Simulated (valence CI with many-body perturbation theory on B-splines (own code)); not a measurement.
## Lv¹⁰⁺: E2, M1 decay

Level of theory: valence CI with perturbative core correlation (CI+MBPT): six valence electrons over a frozen Dirac-Fock core [Rn] 5f14, a basis of 7 s, 7 p, 8 d, 6 f, 4 g, 1 h functions for each j, with the one-electron correlation potential Σ1, the two-electron term Σ2, the three-electron term Σ3, Breit, model QED; selected CI, second order for the rest, scaled by the run's own slope (own B-spline code, finite nucleus).

No measured levels were compared; by estimate terms of the open shell hold to 2 to 4 % of their energy, and close levels can change places. Core correlation moves these levels by up to 4700 cm⁻¹, and in measured spectra 5 to 20 % of such shifts remained as error; rates that hang on mixing are uncertain with them. Not all symmetries were solved, so the list stops early. Among the levels kept, up to 900 cm⁻¹ of a level comes from second order outside the variational space, and about a tenth of that is noise between levels of different J, which matters for small intervals. Only levels of the ground parity were solved; by the run's estimate the other parity begins above the list, which can be wrong where configurations are misplaced. The start configuration was taken from a lighter ion of the sequence.

Lines 1 to 7 of 7 in falling wavelength, among levels below 7.098 eV, chosen from the decays that carry over 1 % of a level's rate. Wavelengths and rates use the calculated energies, so an error of 2000 cm⁻¹ moves a line at 1362 nm by 27 % and its rate by three times that or more. Electric multipoles are in the length gauge, E1 and E2 with the static RPA response of the core. Weak lines are less certain than strong ones. Lines between different terms over intervals too small for the method are left out, as are lines whose strength nearly cancels.

Levels are named by their leading jj configuration (3d3/2^4 stands for four electrons in 3d with j = 3/2), which in mixed levels can hold well under half, so a name can repeat and another be missing.

```csv
λ vac (nm),Upper,Lower,Type,A (s⁻¹),Branch %
1362,(6d3/2^4 6d5/2^2) J=2,(6d3/2^4 6d5/2^2) J=4,E2,7.87e-04,100.0
597.0,(6d3/2^4 6d5/2^2) J=0,(6d3/2^4 6d5/2^2) J=2,E2,1.81e-01,100.0
384.2,(6d3/2^3 6d5/2^3) J=1,(6d3/2^4 6d5/2^2) J=0,M1,2.18e+02,7.8
262.5,(6d3/2^3 6d5/2^3) J=3,(6d3/2^4 6d5/2^2) J=2,M1,6.16e+02,24.5
233.8,(6d3/2^3 6d5/2^3) J=1,(6d3/2^4 6d5/2^2) J=2,M1,2.56e+03,92.2
220.1,(6d3/2^3 6d5/2^3) J=3,(6d3/2^4 6d5/2^2) J=4,M1,1.89e+03,75.4
205.3,(6d3/2^3 6d5/2^3) J=4,(6d3/2^4 6d5/2^2) J=4,M1,2.55e+03,100.0
```

Run time: the calculation behind this took 40 min on one thread of Intel Xeon at 2.3 GHz. The host was shared with other jobs, which can slow a run.
